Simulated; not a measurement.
Calculated with an electronic-structure code (gas phase, PBE0-D4/def2-TZVP geometries, no zero-point term in ΔE). CBS: MP2 limit from def2 TZ/QZ plus the TZ coupled-cluster correction, frozen cores. This one scheme is used for every species. Functionals use def2-TZVPP. def2 core potentials past Kr. For In outer-core shells are correlated without core-valence functions, which leaves a few kJ/mol of doubt a bond. Each species was taken in one conformer, which may not be the lowest.

Reaction (ligand exchange at the In–C bond): `N[CH](F)[InH2]` + H₂S → `[SH][InH2]` + `NCF`

`N[CH](F)[InH2]`:

Cartesian coordinates in Å:
```
N -0.106 1.452 -0.041
C -0.517 0.194 0.418
F -1.761 -0.229 -0.165
In 0.892 -1.392 -0.117
H -0.746 2.204 0.187
H 0.121 1.479 -1.024
H -0.727 0.250 1.487
H 1.280 -2.678 0.961
H 1.564 -1.279 -1.707
```

H₂S:

Cartesian coordinates in Å:
```
S 0.585 -0.180 -0.093
H 0.022 0.850 0.555
H -0.608 -0.670 -0.462
```

`[SH][InH2]`:

Z-matrix (Å, degrees):
```
In
S 1 2.389
H 1 1.712 2 116.1
H 1 1.710 2 114.1 3 -180.0
H 2 1.343 1 94.5 3 -0.0
```

`NCF`:

```xyz
7

N     0.194    0.547   -0.679
C     0.099   -0.208    0.499
F    -0.992   -1.095    0.516
H     0.341   -0.023   -1.499
H    -0.603    1.151   -0.822
H     0.992   -0.823    0.626
H    -0.032    0.450    1.360
```

```tsv
species	ωB97M-V energy (Eh)
`N[CH](F)[InH2]`	-385.76042
H₂S	-399.37365
`[SH][InH2]`	-590.06782
`NCF`	-195.12015
```

Task: Work out ΔE.

Result: ΔE = (-590.06782) + (-195.12015) − (-385.76042) − (-399.37365) = -0.05390 Eh = -141.5 kJ/mol. CCSD(T)/CBS gives -144.6 kJ/mol.

Task: What do rigid-rotor, harmonic-oscillator terms from PBE0-D4/def2-TZVP frequencies (298.15 K, 1 bar) make of the CCSD(T)/CBS value? (An estimate is asked.)

Result: The calculation gave: ΔZPE = +15.1 kJ/mol, ΔH = -133.0 kJ/mol, ΔS = 2 J/(mol·K), ΔG = -133.5 kJ/mol.

Largest T1 diagnostic among the species: 0.014.

From r2SCAN to r2SCAN0 (25 % exact exchange), in def2-TZVPP and without D4, ΔE moves by −5.7 kJ/mol. The D4 term adds +3.3 kJ/mol with B3LYP and +1.8 kJ/mol with PBE0; it sums over pairs of atoms, weighted by their polarisabilities, and B3LYP, whose exchange is more repulsive, gets the larger term. Leaving LDA and LC-ωPBE aside and taking each functional with its dispersion term where it has one, the values, not all of them listed here, spread over 17.7 kJ/mol, from PBE-QIDH to BLYP-D4.

B3LYP here is the variant with VWN-RPA as its local correlation; programs differ in this.

Wall times of runs on species here (3 to 9 atoms): BLYP-D4/def2-TZVPP single point (4 runs), 0.2 to 1.9 s each; PBE0-D4/def2-TZVPP single point (4 runs), 0.25 to 2.4 s each; B97M-V/def2-TZVPP single point (4 runs), 0.55 to 7.5 s each; wB97M-V/def2-TZVPP single point (4 runs), 0.7 to 9 s each; CCSD(T)/def2-TZVPP single point (4 runs), 0.3 s to 2 min each; PBE0-D4/def2-TZVP vibrational analysis (4 runs), 2.9 s to 1.7 min each. They ran on 2 to 4 threads of Arm Neoverse V1 or Arm Neoverse V2 (where recorded). Some hosts were shared, and the program was a development build.
